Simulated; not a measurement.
Task: Coulomb parameter of the 5f shell of the americium ion Am+ in the model configuration [Rn] 5f6 7s1 7p1, as a second difference U = [E(n + 0.25) + E(n - 0.25) - 2 E(n)] / (0.25)^2 with all orbitals relaxed. "Bare": the charge of the atom changes with n. "Screened": the 7p shell takes up the change at fixed total charge, which measures U(5f,5f) + U(7p,7p) - 2 U(5f,7p). Calculated with a radial shooting solver on a logarithmic mesh with Libxc functionals: scalar-relativistic Kohn-Sham, SCAN, spin-unpolarised, spherical densities, finite nucleus; meta-GGA in the generalised Kohn-Sham scheme; Fermi nuclear charge, rms radius 5.9048 fm. Estimate both.

Result: U(bare) = 12.327 eV, U(screened by 7p) = 5.236 eV, against the Slater integral F0(5f,5f) = 19.741 eV with frozen orbitals.

Cost: 5 timed runs behind this needed 0.24 to 0.27 s of wall time each (median 0.27 s), on one thread (processor not recorded).
